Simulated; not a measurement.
Species: Hg60+. Configuration: [Ar] 3d2 (the NIST ground configuration). Calculated with a radial shooting solver on a logarithmic mesh with Libxc functionals: Dirac Kohn-Sham, PBEsol, spin-unpolarised, spherical densities, finite nucleus; open shells are shared between the two j in proportion to 2j + 1; Fermi nuclear charge, rms radius 5.4648 fm.

Normalised radial functions P(r) = r R(r) (large component), r in bohr:

r	3s1/2
0.0007009	0.3114
0.0008699	0.3656
0.00108	0.4273
0.00134	0.4970
0.001663	0.5743
0.002064	0.6584
0.002562	0.7470
0.003179	0.8366
0.003946	0.9211
0.004897	0.9915
0.006078	1.0353
0.007543	1.0357
0.009362	0.9726
0.01162	0.8236
0.01442	0.5691
0.0179	0.1992
0.02221	-0.2746
0.02757	-0.8053
0.03421	-1.2982
0.04246	-1.6107
0.0527	-1.5773
0.06541	-1.0712
0.08118	-0.0958
0.1007	1.1384
0.125	2.2294
0.1552	2.7505
0.1926	2.5163
0.239	1.7415
0.2967	0.8912
0.3682	0.3219
0.457	0.0765
0.5672	0.0109

3s1/2: eigenvalue -7310.7 eV, 2 radial nodes at r = 0.0197, 0.0826 bohr, <r> = 0.170 bohr, 90 % of the charge inside 0.249 bohr.

Run time: the calculation behind this took 0.06 s on one thread (processor not recorded).
